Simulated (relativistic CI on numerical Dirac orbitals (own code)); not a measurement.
## Cf24+: q coefficients and field-shift factors

Computed by Dirac-Coulomb-Breit CI, orbitals from a KLI potential per configuration, derivatives by finite differences, unscaled Slater integrals, QED left out (own radial code, finite nucleus).

Configurations in the expansion (outside the closed core [Kr] 4d10 4f14): 5s²5p⁶5d⁶, 5s²5p⁶5d⁵5f, 5s²5p⁴5d⁸, 5s²5p⁶5d⁵6s, 5s5p⁶5d⁷, 5s²5p⁶5d⁴6s², 5p⁶5d⁸, 5s5p⁶5d⁵6s². Levels of other configurations are missing.

With x = (α/α₀)² − 1 an excitation energy changes as ω = ω₀ + qx; K = 2q/ω₀ is the relative enhancement. Terms are leading LS components, so labels can repeat. The field-shift factor is F = δν/δ⟨r²⟩ for the transition from the lowest level.

Lowest level 5s²5p⁶5d⁶ ³F4.

| Level | ω₀ (cm⁻¹) | q (cm⁻¹) | K | F (GHz/fm²) |
| --- | --- | --- | --- | --- |
| 5s²5p⁶5d⁶ ³P2 | 13732 | 1082 | 0.158 | -1.47 |
| 5s²5p⁶5d⁶ ³P0 | 47256 | 9996 | 0.423 | 3.16 |
| 5s²5p⁶5d⁶ ⁵D3 | 108604 | 126800 | 2.33 | 19.4 |
| 5s²5p⁶5d⁶ ⁵D4 | 114307 | 120800 | 2.11 | 19.4 |
| 5s²5p⁶5d⁶ ⁵D1 | 117037 | 126800 | 2.17 | 19.7 |
| 5s²5p⁶5d⁶ ³G5 | 133489 | 121700 | 1.82 | 19.9 |
| 5s²5p⁶5d⁶ ³H6 | 135951 | 121800 | 1.79 | 20 |
| 5s²5p⁶5d⁶ ³F2 | 143137 | 123700 | 1.73 | 17.4 |
| 5s²5p⁶5d⁶ ³D3 | 147133 | 124400 | 1.69 | 21 |
| 5s²5p⁶5d⁶ ³P0 | 164793 | 119200 | 1.45 | 20.4 |
| 5s²5p⁶5d⁶ ³P1 | 172586 | 127400 | 1.48 | 21.6 |
| 5s²5p⁶5d⁶ ³D2 | 173650 | 132200 | 1.52 | 22.8 |
| 5s²5p⁶5d⁶ ¹G4 | 175541 | 127800 | 1.46 | 21.8 |
| 5s²5p⁶5d⁶ ³F3 | 179550 | 123000 | 1.37 | 21.1 |
| 5s²5p⁶5d⁶ ⁵D2 | 230440 | 249000 | 2.16 | 36.7 |
| 5s²5p⁶5d⁶ ⁵D0 | 236105 | 246200 | 2.09 | 40.6 |
| 5s²5p⁶5d⁶ ³H4 | 246876 | 247300 | 2 | 38.1 |
| 5s²5p⁶5d⁶ ⁵D3 | 252076 | 244800 | 1.94 | 38.5 |
| 5s²5p⁶5d⁶ ³H5 | 257625 | 248300 | 1.93 | 39.5 |
| 5s²5p⁶5d⁶ ¹I6 | 267889 | 246900 | 1.84 | 40.1 |
| 5s²5p⁶5d⁶ ³F3 | 267974 | 249900 | 1.87 | 40.6 |
| 5s²5p⁶5d⁶ ³D1 | 271617 | 243300 | 1.79 | 38.8 |
| 5s²5p⁶5d⁶ ³F2 | 279854 | 247000 | 1.77 | 36.9 |

At this charge energies of transitions that change n are usually good to better than 1 %, and those within a shell (Δn = 0) to a few per cent. Terms inside the open d or f shell come out 10 to 20 % too wide with unscaled integrals.
